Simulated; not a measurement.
Ideal-gas functions of CH$_{3}$BClFO, SMILES `OB(Cl)CF` at 298.15 K and 1 bar, from a frequency run at PBE0-D4/def2-TZVP.

Molar mass 96.3 g/mol, point group Cs (symmetry number 1), electronic degeneracy 1, moments of inertia 104.571, 159.476, 260.917 u Å². Harmonic wavenumbers (cm⁻¹, unscaled): 64, 165, 350, 415, 473, 550, 608, 864, 928, 1106, 1211, 1266, 1313, 1421, 1458, 3009, 3048, 3870.

Use S(trans) = R[1.5 ln M + 2.5 ln T − 1.1517]; rotational temperatures θ = 24.2544 K / I; S(rot) = R[ln(√π/σ · √(T³/θAθBθC)) + 1.5]; for each mode x = 1.438777 ν̃/T, S = R[x/(eˣ − 1) − ln(1 − e⁻ˣ)] and H = RT x/(eˣ − 1); 1 cm⁻¹ = 0.0119627 kJ/mol; R = 8.31446 J/(mol·K).

Problem. By hand: the entropy, in J/(mol·K).

Solution. Translation 165.8. Rotation: θ = 0.2319, 0.1521, 0.093 K, giving 112.1. Vibration, mode by mode: 18.12, 10.43, 4.88, 3.80, 3.05, 2.28, 1.82, 0.67, 0.52, 0.25, 0.17, 0.13, 0.11, 0.07, 0.06, 0.00, 0.00, 0.00, in all 46.4. Electronic 0.0. Sum 324.3 J/(mol·K).

Problem. By hand: H − E and G − E in kJ/mol, counted from the electronic energy.

Solution. Zero-point energy ½ × 22119 × 0.0119627 = 132.3; thermal vibration 7.5; translation, rotation and pV give 4 RT = 9.9. H − E = 149.7 kJ/mol, and G − E = 149.7 − 298.15 × 324.3/1000 = 53.0 kJ/mol.

Vibration gives 14 % of the entropy, 18.1 J/(mol·K) of it from the mode under 150 cm⁻¹: soft modes count most, and the harmonic formula is weakest for them. The sum counts one conformer and one mirror image; others add a mixing term.

Wall-clock times of runs on this molecule (8 atoms): PBE0-D4/def2-TZVP relaxation, 34 s; PBE0-D4/def2-TZVP vibrational analysis, 2 min. They ran on 2 threads of Arm Neoverse V2. The hosts were shared, so the times are rough. The program was a development build.
